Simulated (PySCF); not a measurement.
bromine oxoborane: 4 charge schemes on one density

Species: bromine oxoborane, BBrO.
SMILES with atom numbers: `[O:1]=[B:2][Br:3]`

Density: PBE0/pcSseg-2 (PySCF); schemes: Mulliken, IAO, Hirshfeld and ESP-fitted. Geometry: PBE0-D3(BJ)/def2-TZVP; no solvent, vibrations or thermal averaging. The calculation is non-relativistic, for bromine too.

Question: For which atoms does the sign change between the 4 schemes (beyond +0.03 e in one, beyond −0.03 e in another)?

Answer: Br3.

Question: Do the Mulliken, IAO, Hirshfeld and ESP-fitted schemes agree on where the charge is lowest?

Answer: All schemes agree: Mulliken O1 (-0.352); IAO O1 (-0.422); Hirshfeld O1 (-0.327); ESP-fitted O1 (-0.399).

Question: Give the atomic charges in each scheme.

Answer: In e:

```json
{"atom": "O1", "environment": "oxygen bonded to B", "Mulliken": "-0.352", "IAO": "-0.422", "Hirshfeld": "-0.327", "ESP-fitted": "-0.399"}
{"atom": "B2", "environment": "boron bonded to Br and O", "Mulliken": "+0.507", "IAO": "+0.328", "Hirshfeld": "+0.253", "ESP-fitted": "+0.331"}
{"atom": "Br3", "environment": "bromine bonded to B", "Mulliken": "-0.155", "IAO": "+0.094", "Hirshfeld": "+0.073", "ESP-fitted": "+0.067"}
```

Mean size of the charges over all atoms: Mulliken 0.338 e, IAO 0.282 e, ESP-fitted 0.266 e, Hirshfeld 0.218 e. Each set sums to the total charge, 0, to within 0.001 e. The Mulliken scheme gives each basis function's population to the atom it is centred on and halves the overlap population of two atoms between them.

Question: How many electrons does the ESP-fitted scheme count on B2?

Answer: Z − q = 5 − (+0.331) = 4.669.

The PBE0/pcSseg-2 NMR shielding run behind this (3 atoms in its input) took 3.5 s (wall time) on one thread of AMD EPYC 9R45, with a peak memory of 0.55 GiB. The host was shared, so the time is rough.
